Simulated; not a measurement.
# Energy profile

The step: AlH₃O ([OH][AlH2]) + CH₅N ([CH3][NH2]) → CH₆AlN ([CH3][NH][AlH2]) + H₂O (still joined by a long Al–O bond); bonds formed: O2–H5; dative contacts that become bonds: Al1–N6; bonds broken: H5–N6; bonds weakened to dative contacts: Al1–O2 (atoms numbered as in the saddle structure below).

```xyz
12
angstrom
Al -1.2606 -0.6000 0.2268
O 0.1195 -1.4352 1.3123
H -1.5151 -1.4841 -1.0656
H -2.4148 -0.1489 1.2288
H 0.5515 -0.4821 1.0185
N 0.1453 0.6539 0.0680
C 0.9271 0.8401 -1.1467
H 0.0094 -1.5122 2.2635
H 0.0096 1.5391 0.5396
H 0.4433 1.5106 -1.8656
H 1.0614 -0.1220 -1.6464
H 1.9234 1.2408 -0.9333
```

Electronic energies by CCSD(T) at an estimated basis limit (MP2 extrapolated from triple and quadruple zeta, plus CCSD(T) − MP2 in triple zeta), on PBE0-D4/def2-TZVP structures; CH$_{8}$AlNO, singlet; no counterpoise correction. Program: an electronic-structure code. Basis: def2-TZVPP and def2-QZVPP. Cores are frozen in the correlated methods. Extrapolation: Hartree–Fock as exp(−7.88 √X), correlation as X^−2.97.

Give the profile in kcal/mol, counted from the separated reactants. (An estimate is asked for; the value comes from the calculation.)

By the calculation:
| point | kcal/mol |
| --- | --- |
| separated: AlH$_{3}$O (linked as [OH][AlH2]; Al1, O2, H3, H4, H8; singlet) + CH$_{5}$N (linked as [CH3][NH2]; H5, N6, C7, H9, H10, H11, H12; singlet) | 0.00 |
| start structure | -30.75 |
| saddle | -4.20 |
| end structure | -6.13 |
| separated: CH$_{6}$AlN (linked as [CH3][NH][AlH2]; Al1, H3, H4, N6, C7, H9, H10, H11, H12; singlet) + H$_{2}$O (O2, H5, H8; singlet) | 9.54 |
The saddle lies below the separated reactants: the barrier is submerged.

No T1 diagnostic of these runs exceeds 0.013.

For scale, one of the runs: CCSD(T)/def2-TZVPP, 247 basis functions, launched by `dft run in.yaml --threads 4 --pin off --events-out ev --progress --plain --max-ram 9574MiB`. Hardware: 4 CPU threads of an Intel Xeon, shared host. Wall time 2.6 min; peak host memory 5.1 GiB.
